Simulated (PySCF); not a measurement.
Compound: AsH8NSi2.
SMILES: `[SiH2]([AsH][SiH3])N`

Torsions of this conformer, `[NH2:1][SiH2:2][AsH:3][SiH3:4]`: N1–Si2–As3–Si4 -67°, H–N1–Si2–As3 76°, H–N1–Si2–As3 -67°.

The closed-shell ground state was solved at several levels (PySCF, density fitting, gas phase). The structure is a single PBE0-D3(BJ)/def2-SVP conformer in the gas phase; no vibrational or solvent corrections. Relativistic effects, spin–orbit coupling among them, are left out although an element past zinc is present.

| level | basis functions | total energy (Eh) | HOMO (eV) | LUMO (eV) | gap (eV) | dipole (D) |
| --- | --- | --- | --- | --- | --- | --- |
| B97-D/pcSseg-2 | 297 | -2875.6528 | -5.79 | -0.94 | 4.85 | 1.05 |
| BP86/pcSseg-2 | 297 | -2874.9081 | -5.92 | -1.08 | 4.84 | 1.05 |
| PBE0/6-31G | 78 | -2873.3744 | -6.65 | 0.14 | 6.79 | 1.03 |
| PBE0/STO-3G | 49 | -2841.2195 | -3.49 | 5.18 | 8.67 | 0.95 |
| PBE/pcSseg-2 | 297 | -2873.8563 | -5.82 | -1.08 | 4.74 | 1.04 |
| PBE0/cc-pVDZ | 117 | -2873.8371 | -6.72 | 0.23 | 6.95 | 1.19 |
| PBE0/pcSseg-2 | 297 | -2873.9774 | -6.93 | -0.30 | 6.63 | 0.99 |
| PBE0/def2-SVP | 122 | -2873.3704 | -6.79 | 0.21 | 7.00 | 1.14 |
| KT3/pcSseg-2 | 297 | -2888.4191 | -5.88 | -1.14 | 4.74 | 0.99 |
| BLYP/pcSseg-2 | 297 | -2874.5856 | -5.67 | -0.98 | 4.69 | 1.03 |
| HF/pcSseg-2 | 297 | -2871.2896 | -9.33 | 2.33 | 11.66 | 0.97 |
| PBE0/6-31G* | 98 | -2873.5374 | -6.72 | 0.22 | 6.94 | 1.18 |

(1) Estimate the row for mPW1PW91/pcSseg-2, a basis of 297 functions; the other rows only guide the guess.

(2) Over all these levels, which gives the widest orbital gap and which the narrowest?

(3) How much does the basis alone move the frontier levels among the 6 PBE0 rows?

(4) In the pcSseg-2 basis, how does the gap go with the fixed share of exact exchange?

(5) How far do the dipole and the HOMO energy spread over the levels?

## Answers

(1) Total energy -2874.7535 Eh, HOMO -6.95 eV, LUMO -0.28 eV, gap 6.67 eV, dipole 0.99 D.

(2) HF/pcSseg-2 (Hartree–Fock, all exact exchange) has the widest, 11.66 eV, and BLYP/pcSseg-2 (GGA) the narrowest, 4.69 eV. The two share the basis. From the narrowest to the widest the HOMO moves by -3.66 eV and the LUMO by +3.31 eV.

(3) The HOMO by 3.44 eV and the LUMO by 5.48 eV. By rising basis size (HOMO, LUMO in eV): STO-3G -3.49, 5.18; 6-31G -6.65, 0.14; 6-31G* -6.72, 0.22; cc-pVDZ -6.72, 0.23; def2-SVP -6.79, 0.21; pcSseg-2 -6.93, -0.30.

(4) BLYP (0 %) 4.69 eV; PBE (0 %) 4.74 eV; KT3 (0 %) 4.74 eV; BP86 (0 %) 4.84 eV; B97-D (0 %) 4.85 eV; PBE0 (25 %) 6.63 eV; mPW1PW91 (25 %) 6.67 eV; HF (100 %) 11.66 eV. Each rise in the share widens the gap here.

(5) The dipole runs from 0.95 to 1.19 D (mean 1.05 D) and the HOMO from -9.33 to -3.49 eV.

Note: B97-D ran without an empirical dispersion term, which enters the total energy and its gradient alone.

Run times: 13 timed runs behind this (inputs of 12 atoms) took 4.4 to 75 s of wall time each (median 56 s), on one thread of Arm Neoverse V1. Of these: PBE0/STO-3G NMR shielding, 4.4 s; PBE0/6-31G* NMR shielding, 10 s; KT3/pcSseg-2 NMR shielding, 56 s; B97-D/pcSseg-2 NMR shielding, 62 s; BLYP/pcSseg-2 NMR shielding, 68 s; BP86/pcSseg-2 NMR shielding, 75 s. The times give a sense of scale, and aren't a controlled comparison. The hosts were shared with other jobs, which can slow a run.
